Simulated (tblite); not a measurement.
Species: C2H5SSi (doublet state).
Bonds: C1–C2, C2–Si3, C2–S4 (double). Hydrogens: H5, H6, H7 on C1; H8, H9 on Si3.

Computed geometry: GFN2-xTB, gas phase. This method treats the open shell by occupation alone, without spin polarisation.

(1) What internal coordinates does the optimisation give?

Answers

(1) 
| bond | length (Å) |
| --- | --- |
| C1–C2 | 1.500 |
| C2–Si3 | 1.811 |
| C2=S4 | 1.684 |
| C1–H5, C1–H6, C1–H7 | 1.090 |
| Si3–H8, Si3–H9 | 1.452 |

Bonds in one row agree within 0.01 Å and their mean is given. A selection of angles:
| angle | degrees |
| --- | --- |
| C2–C1–H5 | 110.2 |
| C2–C1–H6 | 111.5 |
| H5–C1–H6 | 107.9 |
| H6–C1–H7 | 109.4 |
| C1–C2–Si3 | 123.7 |
| C1–C2–S4 | 119.8 |
| Si3–C2–S4 | 116.5 |
| C2–Si3–H8 | 119.8 |
| C2–Si3–H9 | 121.9 |
| H8–Si3–H9 | 118.3 |

C2 (carbon bonded to C, S and Si) is planar (angles 123.7°, 119.8° and 116.5°, sum 360.0°, 0.01 Å off the plane of its three neighbours). The 4 heavy atoms lie in one plane (0.005 Å rms). Si3 (silicon bonded to C and 2 H) is planar (angles 121.9°, 119.8° and 118.3°, sum 360.0°, 0.00 Å off the plane of its three neighbours).

GFN2-xTB frequencies show an imaginary mode (33i cm⁻¹), so the point is no minimum at that level. 2 starts were optimised and ended at 0.00 and 0.07 kcal/mol (GFN2-xTB); the lowest of these is shown.

Wall-clock times with 9 atoms in the input: GFN2-xTB harmonic vibrations run, 0.17 s; GFN2-xTB geometry optimisation, 0.24 s. They ran on one thread of Arm Neoverse V1. Each time covers all that its run computed. The hosts were shared with other jobs, which can slow a run.
